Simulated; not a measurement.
Values are calculated unless marked as measured or tabulated.
Trend from Hf to Rn: ionisation energy by Delta-SCF between NIST ground configurations, and size. Code: a radial shooting solver on a logarithmic mesh with Libxc functionals. Model: scalar-relativistic Kohn-Sham, r2SCAN, spin-polarised, spherical densities, finite nucleus; open shells are filled with parallel spins first (spin-orbit coupling, left out, can overturn this in heavy ions); meta-GGA in the generalised Kohn-Sham scheme; Fermi nuclear charge, rms radius of each element as measured or else 0.836 A^(1/3) + 0.57 fm.

| species | configuration | configuration of the ion | IE (eV) | NIST (eV) | kind | -e(HOMO) (eV) | outermost | <r> outermost (bohr) |
|---|---|---|---|---|---|---|---|---|
| Hf | [Xe] 4f14 5d2 6s2 | [Xe] 4f14 5d1 6s2 | 6.934 | 6.825 | exp. | 3.177 (5d) | 6s | 3.63 |
| Ta | [Xe] 4f14 5d3 6s2 | [Xe] 4f14 5d3 6s1 | 7.020 | 7.550 | exp. | 4.432 (5d) | 6s | 3.53 |
| W | [Xe] 4f14 5d4 6s2 | [Xe] 4f14 5d4 6s1 | 7.155 | 7.864 | exp. | 4.850 (6s) | 6s | 3.45 |
| Re | [Xe] 4f14 5d5 6s2 | [Xe] 4f14 5d5 6s1 | 7.269 | 7.834 | exp. | 4.912 (6s) | 6s | 3.38 |
| Os | [Xe] 4f14 5d6 6s2 | [Xe] 4f14 5d6 6s1 | 8.161 | 8.438 | exp. | 4.444 (5d) | 6s | 3.16 |
| Ir | [Xe] 4f14 5d7 6s2 | [Xe] 4f14 5d7 6s1 | 8.820 | 8.967 | exp. | 5.973 (5d) | 6s | 3.00 |
| Pt | [Xe] 4f14 5d9 6s1 | [Xe] 4f14 5d9 | 9.510 | 8.959 | exp. | 5.604 (5d) | 6s | 2.86 |
| Au | [Xe] 4f14 5d10 6s1 | [Xe] 4f14 5d10 | 9.548 | 9.226 | exp. | 6.375 (6s) | 6s | 2.81 |
| Hg | [Hg] | [Xe] 4f14 5d10 6s1 | 10.370 | 10.438 | exp. | 7.038 (6s) | 6s | 2.67 |
| Tl | [Hg] 6p1 | [Hg] | 5.206 | 6.108 | exp. | 2.672 (6p) | 6p | 3.72 |
| Pb | [Hg] 6p2 | [Hg] 6p1 | 7.183 | 7.417 | exp. | 4.184 (6p) | 6p | 3.28 |
| Bi | [Hg] 6p3 | [Hg] 6p2 | 8.881 | 7.286 | exp. | 5.539 (6p) | 6p | 2.98 |
| Po | [Hg] 6p4 | [Hg] 6p3 | 7.886 | 8.418 | exp. | 4.817 (6p) | 6p | 2.85 |
| At | [Hg] 6p5 | [Hg] 6p4 | 10.008 | 9.318 | exp. | 6.511 (6p) | 6p | 2.63 |
| Rn | [Rn] | [Hg] 6p5 | 11.867 | 10.749 | exp. | 8.047 (6p) | 6p | 2.47 |

Reference values: NIST Atomic Spectra Database (exp. = measured, semi-emp. = semi-empirical, theory = theoretical value adopted there). Open shells are spherical and high-spin; term and fine-structure splittings are not resolved. Spin-orbit splitting is averaged out at the scalar-relativistic level.

Run times: 30 timed runs behind this needed 0.32 to 0.39 s of wall time each (median 0.34 s), on one thread (processor not recorded).
